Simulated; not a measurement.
Nudged elastic band run: H3NOZn

The input (input.yaml):

```yaml
crystal:
  periodic: [false, false, false]
  atoms:
    - { symbol: "N", position_ang: [1.197248, 0.780683, 0.143007] }
    - { symbol: Zn, position_ang: [-0.178776, -0.383576, -0.051942] }
    - { symbol: O, position_ang: [-1.338711, -1.70708, -0.255456] }
    - { symbol: H, position_ang: [1.334056, 1.460411, -0.601293] }
    - { symbol: H, position_ang: [1.24813, 1.287352, 1.023567] }
    - { symbol: H, position_ang: [-2.261947, -1.4378, -0.257883] }
basis:
  gaussian: { orbitals: def2-SVP }
hamiltonian:
  xc: pbe0
neb:
  order_check: false
  images: 7
  f_tol: 0.03
  max_iterations: 48
  final_atoms:
    - { symbol: "N", position_ang: [1.19289461, 0.7389573, 0.14242792] }
    - { symbol: Zn, position_ang: [-0.35692294, -0.18470491, -0.0423291] }
    - { symbol: O, position_ang: [-1.85263096, -1.11536621, -0.22870455] }
    - { symbol: H, position_ang: [1.42208258, 1.3911924, -0.60425393] }
    - { symbol: H, position_ang: [1.3196968, 1.23713868, 1.02064035] }
    - { symbol: H, position_ang: [-1.72512009, -2.06722725, -0.28778069] }
  initial_path:
    images:
      - { positions_ang: [[1.197248, 0.780683, 0.143007], [-0.178776, -0.383576, -0.051942], [-1.338711, -1.70708, -0.255456], [1.334056, 1.460411, -0.601293], [1.24813, 1.287352, 1.023567], [-2.261947, -1.4378, -0.257883]] }
      - { positions_ang: [[1.1829812, 0.76695122, 0.12509271], [-0.26790229, -0.28712566, -0.01158133], [-1.38763164, -1.62845344, -0.16500811], [1.32669967, 1.46243093, -0.59915732], [1.30908983, 1.23011452, 1.00737263], [-2.16323678, -1.54392757, -0.35671857]] }
      - { positions_ang: [[1.1687144, 0.75321944, 0.10717841], [-0.35702859, -0.19067531, 0.02877934], [-1.43655227, -1.54982688, -0.07456021], [1.31934334, 1.46445085, -0.59702164], [1.37004966, 1.17287705, 0.99117825], [-2.06452655, -1.65005514, -0.45555415]] }
      - { positions_ang: [[1.15444761, 0.73948766, 0.08926412], [-0.44615488, -0.09422497, 0.06914], [-1.48547291, -1.47120032, 0.01588768], [1.31198701, 1.46647078, -0.59488595], [1.43100949, 1.11563957, 0.97498388], [-1.96581633, -1.75618272, -0.55438972]] }
      - { positions_ang: [[1.14018081, 0.72575588, 0.07134983], [-0.53528118, 0.00222537, 0.10950067], [-1.53439354, -1.39257376, 0.10633557], [1.30463069, 1.46849071, -0.59275027], [1.49196933, 1.05840209, 0.9587895], [-1.8671061, -1.86231029, -0.6532253]] }
      - { positions_ang: [[1.15335926, 0.72905624, 0.08911935], [-0.49069162, -0.0445072, 0.07154323], [-1.6139529, -1.32327188, 0.02257554], [1.33399366, 1.44916613, -0.59562618], [1.44890119, 1.10308624, 0.97425221], [-1.8316096, -1.91353953, -0.56186415]] }
      - { positions_ang: [[1.16653771, 0.73235659, 0.10688887], [-0.44610206, -0.09123977, 0.03358579], [-1.69351225, -1.25396999, -0.06118449], [1.36335663, 1.42984155, -0.5985021], [1.40583306, 1.14777038, 0.98971492], [-1.7961131, -1.96476877, -0.470503]] }
      - { positions_ang: [[1.17971616, 0.73565694, 0.1246584], [-0.4015125, -0.13797234, -0.00437166], [-1.7730716, -1.1846681, -0.14494452], [1.39271961, 1.41051697, -0.60137801], [1.36276493, 1.19245453, 1.00517763], [-1.76061659, -2.01599801, -0.37914184]] }
      - { positions_ang: [[1.19289461, 0.7389573, 0.14242792], [-0.35692294, -0.18470491, -0.0423291], [-1.85263096, -1.11536621, -0.22870455], [1.42208258, 1.3911924, -0.60425393], [1.3196968, 1.23713868, 1.02064035], [-1.72512009, -2.06722725, -0.28778069]] }
```

Launched with:

```bash
$ dft run input.yaml --threads 1 --pin off --max-ram 2048MiB --backend cpu --events-out ev --progress --plain --runs-dir out
```

Output, in part (warnings, iteration lines, the closing report on the highest movable image, with atoms numbered from 0):

```
NEB end point (image 0): max|allowed force component| = 4.449e-3 eV/Å (the criterion of neb.relax_end_points is 1.000e-2)
NEB end point (image 8): max|allowed force component| = 4.248e-3 eV/Å (the criterion of neb.relax_end_points is 1.000e-2)
NEB iter   1: max|band force component| = 2.270e1 eV/Å  barrier→ = 2.3521 eV  barrier← = 2.3554 eV  Δτ_max = 0.1956 Å  (232 SCF iters)
NEB iter   2: max|band force component| = 9.735e-1 eV/Å  barrier→ = 0.1503 eV  barrier← = 0.1536 eV  Δτ_max = 0.1442 Å  (206 SCF iters)
NEB iter   3: max|band force component| = 5.623e-1 eV/Å  barrier→ = 0.0825 eV  barrier← = 0.0859 eV  Δτ_max = 0.1988 Å  (208 SCF iters)
NEB iter   4: max|band force component| = 7.152e-1 eV/Å  barrier→ = 0.0882 eV  barrier← = 0.0915 eV  Δτ_max = 0.1014 Å  (207 SCF iters)
NEB iter   5: max|band force component| = 4.195e-1 eV/Å  barrier→ = 0.0406 eV  barrier← = 0.0439 eV  CI = image 6  Δτ_max = 0.1003 Å  (212 SCF iters)
NEB iter   6: max|band force component| = 4.423e-1 eV/Å  barrier→ = 0.0428 eV  barrier← = 0.0461 eV  CI = image 6  Δτ_max = 0.1005 Å  (209 SCF iters)
NEB iter   7: max|band force component| = 6.940e-1 eV/Å  barrier→ = 0.0257 eV  barrier← = 0.0290 eV  CI = image 3  Δτ_max = 0.1000 Å  (207 SCF iters)
NEB iter   8: max|band force component| = 6.615e-2 eV/Å  barrier→ = 0.0259 eV  barrier← = 0.0292 eV  CI = image 3  Δτ_max = 0.0360 Å  (216 SCF iters)
NEB iter   9: max|band force component| = 2.058e-2 eV/Å  barrier→ = 0.0259 eV  barrier← = 0.0292 eV  CI = image 3  Δτ_max = 0.0000 Å  (350 SCF iters)
Total energy: -51985.55288684 eV, -1910.4338315181 hartree
Atom 0 at     1.210500     0.764137     0.091447 Å, force     0.000105     0.000256     0.001308 eV/Å
Atom 1 at    -0.250274    -0.317686     0.069085 Å, force     0.000317     0.000414     0.000174 eV/Å
Atom 2 at    -1.563117    -1.506100     0.144384 Å, force    -0.000526    -0.000214    -0.000889 eV/Å
Atom 3 at     1.226800     1.502311    -0.609367 Å, force     0.000108     0.000321    -0.000324 eV/Å
Atom 4 at     1.411289     1.209576     0.984910 Å, force    -0.000366    -0.000762    -0.001103 eV/Å
Atom 5 at    -2.035198    -1.652248    -0.680460 Å, force     0.000364    -0.000014     0.000833 eV/Å
Dipole moment:    -0.060917     0.367734    -0.236921 e Å
```

The forces met the threshold. A vibrational analysis at the climbing image gives one clearly imaginary mode, 173i cm⁻¹: a first-order saddle point.

Final band:

```json
{"image": "0", "path coordinate (Å)": "0.00", "energy (eV)": "0.000"}
{"image": "1", "path coordinate (Å)": "0.27", "energy (eV)": "0.006"}
{"image": "2", "path coordinate (Å)": "0.54", "energy (eV)": "0.019"}
{"image": "3", "path coordinate (Å)": "0.81", "energy (eV)": "0.026"}
{"image": "4", "path coordinate (Å)": "0.98", "energy (eV)": "0.023"}
{"image": "5", "path coordinate (Å)": "1.16", "energy (eV)": "0.015"}
{"image": "6", "path coordinate (Å)": "1.33", "energy (eV)": "0.006"}
{"image": "7", "path coordinate (Å)": "1.51", "energy (eV)": "-0.001"}
{"image": "8", "path coordinate (Å)": "1.68", "energy (eV)": "-0.003"}
```

Time of the run: 2.8 min on 1 thread of Arm Neoverse V2, on a shared host, peak memory 0.14 GiB.
